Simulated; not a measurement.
Saddle point of CH₅FO₂Si, closed shell (CH₄O₂Si ([CH3][Si]([O])[OH]) + HF → CH₄O₂Si ([CH2][Si]([OH])[OH]) + HF; bonds formed: F2–H4, O5–H9; bonds broken: F2–H9, C3–H4), PBE0-D4/def2-TZVP structure:

```xyz
10
angstrom
Si -0.0783 0.2769 0.6702
F -0.8643 -0.9128 -1.8175
C 1.1041 0.1478 -0.6109
H 0.1802 -0.5865 -1.3461
O -1.6164 0.1883 0.2770
O 0.1955 0.2317 2.2529
H 2.0946 -0.2106 -0.3466
H 1.1368 1.0262 -1.2570
H -1.6017 -0.2246 -0.6589
H -0.5505 0.0636 2.8368
```

Energies are electronic, without zero-point energy. Barriers and step energies count from the start structure reached by relaxing down the imaginary mode; all methods use the PBE0-D4 structures, on which another method's saddle can fall below an end. Computed with an electronic-structure code (basis: def2-TZVPP, with def2-QZVPP for the basis limit); correlated methods freeze the cores. B3LYP uses VWN-RPA correlation. Extrapolation: Hartree–Fock as exp(−7.88 √X), correlation as X^−2.97.

| method | barrier (kcal/mol) | step energy (kcal/mol) |
| --- | --- | --- |
| SPW92 | ? | 22.07 |
| PBE-D4 | 27.04 | 24.75 |
| BLYP-D4 | 30.12 | 26.35 |
| r2SCAN-D4 | 28.87 | 25.00 |
| B97M-V | 31.90 | 25.13 |
| PBE0-D4 | 29.66 | 24.49 |
| B3LYP-D4 | 31.81 | 26.01 |
| r2SCAN0-D4 | 30.66 | 24.62 |
| BHLYP-D4 | 34.77 | 25.95 |
| CAM-B3LYP-D4 | ? | 26.23 |
| wB97X-V | ? | 26.32 |
| wB97M-V | 31.63 | 25.02 |
| B2PLYP | 33.60 | 27.18 |
| PBE-QIDH | 32.55 | 25.82 |
| RPA on PBE | 34.42 | 26.76 |
| HF | 43.27 | 27.26 |
| MP2 | 34.07 | 27.25 |
| CCSD | 35.93 | 26.24 |
| CCSD(T) | 34.34 | 26.17 |

Q: Fill in the withheld barriers. (An estimate is asked for; the value comes from the calculation.)

A: By the calculation: wB97X-V 32.53; CAM-B3LYP-D4 31.65; SPW92 19.60 kcal/mol. Each is the energy of the saddle less that of the start structure, by the same method.

For comparison, the barrier by CCSD(T) at an estimated basis limit (MP2 extrapolated from triple and quadruple zeta, plus CCSD(T) − MP2 in triple zeta) is 33.98 kcal/mol.

T1 diagnostic: at most 0.015.

Labels in which every atom is bracketed show which atoms are joined, not bond orders.

For scale, one of the runs: CCSD(T)/def2-TZVPP, 236 basis functions, launched by `dft run in.yaml --threads 4 --pin off --events-out ev --progress --plain --max-ram 9574MiB`. Hardware: 4 CPU threads of an Arm Neoverse V1, shared host. Wall time 2.8 min; peak host memory 4.6 GiB.
